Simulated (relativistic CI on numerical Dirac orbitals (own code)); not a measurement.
Computed by Dirac-Coulomb-Breit CI, separate exchange-only KLI orbitals for each configuration, a model potential for QED, unscaled Slater integrals (own radial code, finite nucleus).

Configuration list (outside the closed core [Kr] 4d10 4f14): 5s2.5p6.5d, 5s2.5p6.5f, 5s2.5p5.5d2, 5s2.5p6.5g, 5s2.5p6.6s, 5s2.5p5.5d.5f, 5s.5p6.5d2, 5s2.5p6.6p, 5s2.5p5.5d.5g, 5s.5p6.5d.5f, 5s2.5p6.6d, 5s2.5p5.5d.6s, 5s.5p6.5d.5g, 5s2.5p6.6f, 5s2.5p5.5d.6p, 5s2.5p6.7s, 5s2.5p6.7p, 5s2.5p6.6g, 5s.5p6.5f.6s, 5p6.5d3, 5p5.5d4, 5p5.5d3.5f, 5p6.5d.5f2, 5p6.5f3, 5p5.5d2.5f2, 5p6.5f2.5g, 5p6.5f2.6s, 5p5.5d.5f3, 5s.5p6.5f2, 5s.5p5.5f3. Double excitations out of closed p, d and f shells are left out; levels of such configurations are missing from the list, as are those of other unlisted configurations, and high levels can miss mixing partners. These lack a partner that the ground configuration has and come out too high: 5s2.5p5.5d.5g, 5s2.5p5.5d.6s, 5s2.5p5.5d.6p, 5s2.5p6.6p, 5s2.5p6.6d.

At this charge energies of transitions that change n are usually good to better than 1 %, and those within a shell (Δn = 0) to a few per cent.

Outline of the computed level scheme of Rf XXXVI. Lowest level of each configuration: 5s2.5p6.5d 2D_3/2 at 0.000 eV; 5s2.5p5.5d2 4D°_3/2 at 136.959 eV; 5s2.5p6.5f 2F°_5/2 at 211.576 eV; 5s2.5p6.6s 2S_1/2 at 257.339 eV; 5s2.5p6.6p 2P°_1/2 at 302.997 eV; 5s2.5p5.5d.5f 4G_5/2 at 333.740 eV.

Some strong electric-dipole decays among the lowest 45 levels: 5s2.5p5.5d2 2D°_3/2 → 5s2.5p6.5d 2D_3/2 (7.3e+12 s⁻¹); 5s2.5p5.5d2 2P°_1/2 → 5s2.5p6.5d 2D_3/2 (5.2e+12 s⁻¹); 5s2.5p5.5d2 2D°_5/2 → 5s2.5p6.5d 2D_5/2 (5.2e+12 s⁻¹); 5s2.5p6.5f 2F°_5/2 → 5s2.5p6.5d 2D_3/2 (1.9e+12 s⁻¹); 5s2.5p6.5f 2F°_7/2 → 5s2.5p6.5d 2D_5/2 (1.7e+12 s⁻¹); 5s2.5p5.5d2 2P°_1/2 → 5s2.5p6.5d 2D_3/2 (1.6e+12 s⁻¹); 5s2.5p5.5d2 4G°_5/2 → 5s2.5p6.5d 2D_3/2 (1.5e+12 s⁻¹); 5s2.5p5.5d2 2P°_3/2 → 5s2.5p6.5d 2D_5/2 (1.4e+12 s⁻¹).

LS names give the leading component of a level, which can be under half, so a name can repeat, a term be missing and a line seem to break the LS rules.

Timing: the calculation behind this took 13 s of wall time on one thread of Intel Xeon Platinum 8488C (Sapphire Rapids). The host was shared with other jobs.
